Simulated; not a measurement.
A nudged elastic band was laid between two geometries of C2H4AlNO (9 atoms, charge 0, multiplicity 1).

Level of theory: RHF/6-31G.

```
movable images  : 5
climbing image  : yes
spring          : 5.0 eV/Å²
optimiser       : quadratic models (default)
start path      : through a guess of the saddle point
force threshold : 0.03 eV/Å
iteration limit : 60
end points      : relaxed
```

Image 0:

```xyz
9
Properties=species:S:1:pos:R:3
N 0.773 0.560 -1.400
C 0.195 0.131 -0.270
C -0.908 -0.659 -0.028
Al -0.524 -0.412 1.811
O 0.800 0.544 0.902
H 0.415 0.318 -2.290
H 1.579 1.133 -1.339
H -1.533 -1.094 -0.774
H -0.709 -0.567 3.370
```

Image 6:

```xyz
9
Properties=species:S:1:pos:R:3
N 0.773 0.560 -1.400
C 0.195 0.131 -0.270
C -0.907 -0.659 -0.028
Al -0.524 -0.413 1.810
O 0.799 0.544 0.902
H 1.579 1.133 -1.338
H 0.415 0.318 -2.290
H -1.534 -1.094 -0.773
H -0.708 -0.567 3.370
```

**Question.** What changes between the two ends?

**Answer.** No bond is made or broken. The dihedral H7–N1–C2–O5 goes from 0 to -180°. The two ends are copies of one structure, up to a mirror image or an exchange of like atoms.

**Question.** What energy profile does the band end with?

**Answer.** The forces met the threshold. The highest image is number 3 of 0 to 6, 62.1 kJ/mol above the ends, which have the same energy within 2 meV. A vibrational analysis at the climbing image gives one clearly imaginary mode, 376i cm⁻¹: a first-order saddle point. Limits of this set-up: no polarisation functions.

```
image  path coordinate (Å)  energy (kJ/mol)  dihedral H7–N1–C2–O5 (°)
    0                 0.00              0.0                         0
    1                 0.60             15.0                       -20
    2                 1.20             48.8                       -38
    3                 1.80             62.1                       -66
    4                 2.40             48.8                      -104
    5                 3.00             15.1                      -147
    6                 3.60              0.0                      -180
```

**Question.** What is the geometry of the highest image?

**Answer.** 
```xyz
9
Properties=species:S:1:pos:R:3
N 0.677 0.477 -1.536
C 0.133 0.087 -0.311
C -1.074 -0.431 -0.016
Al -0.457 -0.448 1.818
O 0.934 0.238 0.847
H 1.456 -0.071 -1.836
H 0.854 1.456 -1.617
H -1.839 -0.631 -0.731
H -0.596 -0.722 3.365
```

**Question.** What are the harmonic wavenumbers there?

**Answer.** 376i, 190, 407, 524, 543, 572, 616, 642, 784, 823, 918, 980, 1202, 1320, 1322, 1755, 1835, 2042, 3466, 3757, 3864 cm⁻¹.

Run time: 2 min on 1 thread of Arm Neoverse N1, on a shared host, peak memory 0.11 GiB.
